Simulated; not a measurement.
The numbers below are computed, except where a source is named.
All-electron atom: Cm39+ in [Kr] 4d10 4f11 (the NIST ground configuration).

Code: a radial shooting solver on a logarithmic mesh with Libxc functionals. Model: non-relativistic Kohn-Sham, PBE, spin-polarised, spherical densities, point nucleus; open shells are filled with parallel spins first (spin-orbit coupling, left out, can overturn this in heavy ions); relativity is left out, which matters for an element this heavy.

Energy parts (eV):
| part | energy |
|---|---|
| total | -750796.65 |
| kinetic | 750698.54 |
| electron-nucleus | -1697938.60 |
| Hartree | 207622.20 |
| exchange-correlation | -11178.80 |

Orbitals (lengths in bohr, moments of r in powers of bohr; r(max) is where P^2 peaks):
1s down: occ. 1; eigenvalue (eV) -111150.9; r(max) 0.01046; <r> 0.01575
1s up: occ. 1; eigenvalue (eV) -111150.9; r(max) 0.01046; <r> 0.01575
2s up: occ. 1; eigenvalue (eV) -20589.60; r(max) 0.05650; <r> 0.06578
2s down: occ. 1; eigenvalue (eV) -20589.21; r(max) 0.05650; <r> 0.06577
2p up: occ. 3; eigenvalue (eV) -19996.09; r(max) 0.04370; <r> 0.05543
2p down: occ. 3; eigenvalue (eV) -19995.86; r(max) 0.04370; <r> 0.05543
3s up: occ. 1; eigenvalue (eV) -6264.655; r(max) 0.1521; <r> 0.1627
3s down: occ. 1; eigenvalue (eV) -6258.810; r(max) 0.1520; <r> 0.1627
3p up: occ. 3; eigenvalue (eV) -5973.153; r(max) 0.1423; <r> 0.1541
3p down: occ. 3; eigenvalue (eV) -5967.880; r(max) 0.1423; <r> 0.1540
3d up: occ. 5; eigenvalue (eV) -5430.036; r(max) 0.1107; <r> 0.1332
3d down: occ. 5; eigenvalue (eV) -5426.305; r(max) 0.1106; <r> 0.1331
4s up: occ. 1; eigenvalue (eV) -2534.406; r(max) 0.3252; <r> 0.3359
4s down: occ. 1; eigenvalue (eV) -2529.197; r(max) 0.3253; <r> 0.3362
4p up: occ. 3; eigenvalue (eV) -2397.277; r(max) 0.3208; <r> 0.3332
4p down: occ. 3; eigenvalue (eV) -2392.004; r(max) 0.3209; <r> 0.3335
4d up: occ. 5; eigenvalue (eV) -2143.123; r(max) 0.3060; <r> 0.3243
4d down: occ. 5; eigenvalue (eV) -2137.552; r(max) 0.3062; <r> 0.3247
4f up: occ. 7; eigenvalue (eV) -1796.490; r(max) 0.2533; <r> 0.3009
4f down: occ. 4; eigenvalue (eV) -1789.815; r(max) 0.2536; <r> 0.3014
5s up: occ. 0; eigenvalue (eV) -1357.198; r(max) 0.6092; <r> 0.6027
5s down: occ. 0; eigenvalue (eV) -1355.110; r(max) 0.6098; <r> 0.6033
5p up: occ. 0; eigenvalue (eV) -1293.690; r(max) 0.6154; <r> 0.6092
5p down: occ. 0; eigenvalue (eV) -1291.617; r(max) 0.6161; <r> 0.6099

The highest occupied level is 4f down at -1789.8 eV. Summed over all electrons, <r^2> = 3.814 bohr^2, which gives a Langevin (diamagnetic) susceptibility term of -3.02 x 10^-6 cm^3/mol. The electron density at the nucleus is 6.388e+05 e/bohr^3. Spin moment in Bohr magnetons: 3. The spin density at the nucleus is -4.514 e/bohr^3 (1s 0.013, 2s -1.910, 3s -8.462, 4s 5.845). The density falls to 0.001 e/bohr^3 at r = 0.99 bohr. Virial ratio -V/T = 2.00013. For comparison, the ionisation energy in NIST's Atomic Spectra Database is 1730 eV (theoretical). In exact Kohn-Sham theory the highest level is minus the ionisation energy, but local and semilocal functionals leave it too shallow, through self-interaction and a potential that decays too fast; potentials with the right tail come closer.

Cost: the calculation behind this took 0.18 s (wall time) on one thread (processor not recorded).
